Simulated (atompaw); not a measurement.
An all-electron radial function and its pseudo partner (Ra (Z = 88))

Columns: radius, all-electron u(r) and pseudo u(r) of the 7s shell (level -3.31 eV) of radium in the configuration [Xe] 4f14 5d10 6s2 6p6 6d0 7s2 7p0; PBEsol, scalar-relativistic, PAW (atompaw) scheme, atompaw 4.2.0.5.

| r (bohr) | all-electron | pseudo |
| --- | --- | --- |
| 0.115 | 0.0776 | -0.0490 |
| 0.231 | -0.0907 | -0.0968 |
| 0.346 | -0.0512 | -0.1410 |
| 0.462 | 0.0966 | -0.1810 |
| 0.577 | 0.1582 | -0.2146 |
| 0.692 | 0.1192 | -0.2412 |
| 0.808 | 0.0249 | -0.2600 |
| 0.923 | -0.0783 | -0.2700 |
| 1.038 | -0.1644 | -0.2710 |
| 1.154 | -0.2222 | -0.2628 |
| 1.269 | -0.2490 | -0.2458 |
| 1.385 | -0.2486 | -0.2201 |
| 1.500 | -0.2263 | -0.1869 |
| 1.615 | -0.1875 | -0.1470 |
| 1.731 | -0.1370 | -0.1010 |
| 1.846 | -0.0798 | -0.0511 |
| 1.962 | -0.0187 | 0.0022 |
| 2.077 | 0.0427 | 0.0567 |
| 2.192 | 0.1028 | 0.1112 |
| 2.308 | 0.1606 | 0.1651 |
| 2.423 | 0.2142 | 0.2163 |
| 2.538 | 0.2634 | 0.2642 |
| 2.654 | 0.3084 | 0.3087 |
| 2.769 | 0.3483 | 0.3483 |
| 2.885 | 0.3837 | 0.3837 |
| 3.000 | 0.4143 | 0.4143 |

(1) How many radial nodes do the two functions have?

(2) Is the pseudo-wave norm-conserving?

## Answers

(1) The all-electron 7s function has n − l − 1 = 6 (the table is too coarse to show those close to the nucleus); the pseudo-wave has 1, since 1 lower shell of the same l stays in the valence.

(2) No, it belongs to a PAW set: the norm inside the radius is not constrained, and the difference is carried by the augmentation charge.

Cost: the atompaw run behind this took 14 s on one thread (processor not recorded).
